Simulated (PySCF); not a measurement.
B(F)(Cl)2(NH3) (BCl2FH3N), SMILES ClB(Cl)F.N (of its parts, which are bonded in the computed structure), neutral, multiplicity 1. Atoms are numbered in the order given.

```xyz
8

B      0.2192    -0.2338     0.0000
F      1.4189    -0.8828     0.0000
Cl    -0.1161     0.7095    -1.5492
Cl    -0.1161     0.7095     1.5492
N     -0.9176    -1.4248     0.0000
H     -1.8565    -1.0148     0.0000
H     -0.8195    -2.0110    -0.8365
H     -0.8195    -2.0110     0.8365
```

Coordinates come from a TPSSh-D3(BJ)/def2-SVP optimisation.

Calculation: PBE/pcSseg-1 run with PySCF.

GIAO shieldings, no solvent; atoms alike by connectivity are averaged. δ = σ(ref) − σ: ¹¹B against BF3 (σ = 83.9 ppm); ¹⁹F against CFCl3 (σ = 133.6 ppm); ³⁵Cl against HCl (σ = 936.5 ppm); ¹⁵N against NH3 (σ = 267.0 ppm); ¹H against TMS (σ = 31.49 ppm), references at their B3LYP-D3(BJ)/def2-TZVP geometries, non-relativistic (without spin–orbit terms, shifts of atoms bonded to Cl or Br come out too high).

Computed chemical shifts:
```
nucleus       atoms  count  δ (ppm)
-------  ----------  -----  -------
¹¹B              B1      1     -6.2
¹⁹F              F2      1   -153.6
³⁵Cl       Cl3, Cl4      2     92.1
¹⁵N              N5      1     85.1
¹H       H6, H7, H8      3     3.16
```
